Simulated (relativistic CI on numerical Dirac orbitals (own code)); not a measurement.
Calculated levels, Fr LXXXV

Calculated at this level of theory: Dirac-Coulomb-Breit CI, separate exchange-only KLI orbitals for each configuration, model QED (radiative potential, 1s self-energy scaled to tabulated hydrogen-like ionisation energies), unscaled Slater integrals (own radial code, finite nucleus).

Configurations in the expansion (outside the closed core 1s2): 2s, 2p, 3s, 3p, 3d, 4s, 4p, 4d, 4f, 5s, 5p, 5d, 5f, 5g. Levels of other configurations are missing.

The lowest level is 2s 2S_1/2, with 100 % of that term; Hund's rules for 2s give 2S with J = 1/2, in agreement.

| No. | Configuration | Term | J | E (eV) | % | Landé g | jj configuration (%) |
| --- | --- | --- | --- | --- | --- | --- | --- |
| 1 | 2s | 2S | 1/2 | 0.0 | 100 | 1.927 | 2s (100) |
| 2 | 2p | 2P° | 1/2 | 258.1 | 100 | 0.591 | 2p1/2 (100) |
| 3 | 2p | 2P° | 3/2 | 3450.0 | 100 | 1.281 | 2p3/2 (100) |
| 4 | 3s | 2S | 1/2 | 16355.7 | 100 | 1.970 | 3s (100) |
| 5 | 3p | 2P° | 1/2 | 16423.5 | 100 | 0.634 | 3p1/2 (100) |
| 6 | 3p | 2P° | 3/2 | 17377.3 | 100 | 1.310 | 3p3/2 (100) |
| 7 | 3d | 2D | 3/2 | 17388.9 | 100 | 0.776 | 3d3/2 (100) |
| 8 | 3d | 2D | 5/2 | 17639.5 | 100 | 1.178 | 3d5/2 (100) |
| 9 | 4s | 2S | 1/2 | 21912.1 | 100 | 1.984 | 4s (100) |
| 10 | 4p | 2P° | 1/2 | 21939.1 | 100 | 0.648 | 4p1/2 (100) |
| 11 | 4p | 2P° | 3/2 | 22337.4 | 100 | 1.321 | 4p3/2 (100) |
| 12 | 4d | 2D | 3/2 | 22342.5 | 100 | 0.786 | 4d3/2 (100) |
| 13 | 4f | 2F° | 5/2 | 22449.1 | 100 | 0.844 | 4f5/2 (100) |
| 14 | 4d | 2D | 5/2 | 22449.1 | 100 | 1.188 | 4d5/2 (100) |
| 15 | 4f | 2F° | 7/2 | 22500.0 | 100 | 1.131 | 4f7/2 (100) |
| 16 | 5s | 2S | 1/2 | 24419.9 | 100 | 1.991 | 5s (100) |
| 17 | 5p | 2P° | 1/2 | 24433.2 | 100 | 0.655 | 5p1/2 (100) |
| 18 | 5p | 2P° | 3/2 | 24635.0 | 100 | 1.326 | 5p3/2 (100) |
| 19 | 5d | 2D | 3/2 | 24637.6 | 100 | 0.791 | 5d3/2 (100) |
| 20 | 5d | 2D | 5/2 | 24692.3 | 100 | 1.192 | 5d5/2 (100) |
| 21 | 5f | 2F° | 5/2 | 24692.3 | 100 | 0.849 | 5f5/2 (100) |
| 22 | 5g | 2G | 7/2 | 24718.4 | 100 | 0.881 | 5g7/2 (100) |
| 23 | 5f | 2F° | 7/2 | 24718.5 | 100 | 1.135 | 5f7/2 (100) |
| 24 | 5g | 2G | 9/2 | 24733.9 | 100 | 1.104 | 5g9/2 (100) |

Energies count from the lowest computed level; ° marks odd parity. Filled j subshells are mostly left out of the jj labels.

The mean weight of the leading LS term, summed over parents, in these 24 levels is 100 %, and that of the leading jj configuration (from the same eigenvectors) 100 %.

At this charge energies of transitions that change n are usually good to better than 1 %, and those within a shell (Δn = 0) to a few per cent.

The run behind this took 1.3 s of wall time on one thread (processor not recorded).
